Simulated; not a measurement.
Two structures of CH₉FOSi, closed shell, reached by relaxing down either side of one saddle point (PBE0-D4/def2-TZVP). Energies are electronic, without zero-point energy. Program: an electronic-structure code. Basis: def2-TZVPP and def2-QZVPP. Cores are frozen in the correlated methods. Extrapolation: Hartree–Fock as exp(−7.88 √X), correlation as X^−2.97. First:

```
13
angstrom
Si 0.2914 1.3038 -0.6650
C 1.7960 0.3240 -0.1733
H 0.5974 2.3537 -1.6728
H -0.7293 0.4074 -1.3011
H -0.3667 1.9425 0.5046
H -0.9733 -1.4405 1.4283
F -0.1644 -1.5390 1.9128
H -2.5554 -1.9716 -0.0264
O -2.2465 -1.1902 0.4393
H 2.2425 -0.1687 -1.0395
H 1.5196 -0.4340 0.5632
H 2.5480 0.9802 0.2707
H -1.9591 -0.5677 -0.2408
```

Second:

| atom | x (Å) | y (Å) | z (Å) |
| --- | --- | --- | --- |
| Si1 | -0.8297 | 1.8830 | 0.2469 |
| C2 | 1.8907 | -1.1935 | -0.4365 |
| H3 | -0.2507 | 1.4025 | -1.0239 |
| H4 | -2.3088 | 1.9057 | 0.2184 |
| H5 | -0.3149 | 3.2387 | 0.5649 |
| H6 | -1.1668 | -1.0607 | 0.7015 |
| F7 | -0.3443 | 0.9308 | 1.4526 |
| H8 | 0.9063 | -1.4155 | -0.8479 |
| O9 | -1.6782 | -1.0360 | -0.1124 |
| H10 | 2.4264 | -0.5310 | -1.1163 |
| H11 | 2.4549 | -2.1180 | -0.3143 |
| H12 | 1.7812 | -0.7037 | 0.5312 |
| H13 | -2.5662 | -1.3022 | 0.1359 |

Question: Which bonds change from the first to the second?

Answer: CH₆Si ([CH3][SiH3]) + H₂O + HF → SiH₃F ([F][SiH3]) + CH₄ + H₂O; bonds formed: Si1–F7, C2–H8, H6–O9; bonds broken: Si1–C2, H6–F7, H8–O9.

Question: Give the saddle point's structure and its height above each. (Judge from chemistry; the value comes from the calculation.)

Answer: Computed: 2.069 eV above the first and 3.132 eV above the second (CCSD(T) at an estimated basis limit (MP2 extrapolated from triple and quadruple zeta, plus CCSD(T) − MP2 in triple zeta)).
```tsv
atom	x (Å)	y (Å)	z (Å)
Si1	-0.0955	1.2045	0.0185
C2	1.1409	-0.3993	-0.3344
H3	0.4723	1.7458	-1.2808
H4	-1.5264	1.1560	-0.4197
H5	0.3981	2.2702	0.9285
H6	-1.1751	-0.8724	0.9797
F7	-0.6298	0.3132	1.5424
H8	-0.1765	-0.9562	-0.2026
O9	-1.1447	-1.5551	0.1988
H10	1.4020	-0.5190	-1.3837
H11	1.3567	-1.3154	0.2308
H12	1.8774	0.2963	0.0951
H13	-1.8994	-1.3686	-0.3724
```

T1 diagnostic: at most 0.011.

Labels in which every atom is bracketed show which atoms are joined, not bond orders.

For scale, one of the runs: CCSD(T)/def2-TZVPP, 261 basis functions, launched by `dft run in.yaml --threads 8 --pin off --events-out ev --progress --plain --max-ram 19148MiB`. Time: 95 s of wall clock on 8 CPU threads of an Arm Neoverse V2; the host was shared. Peak host memory: 6.4 GiB.
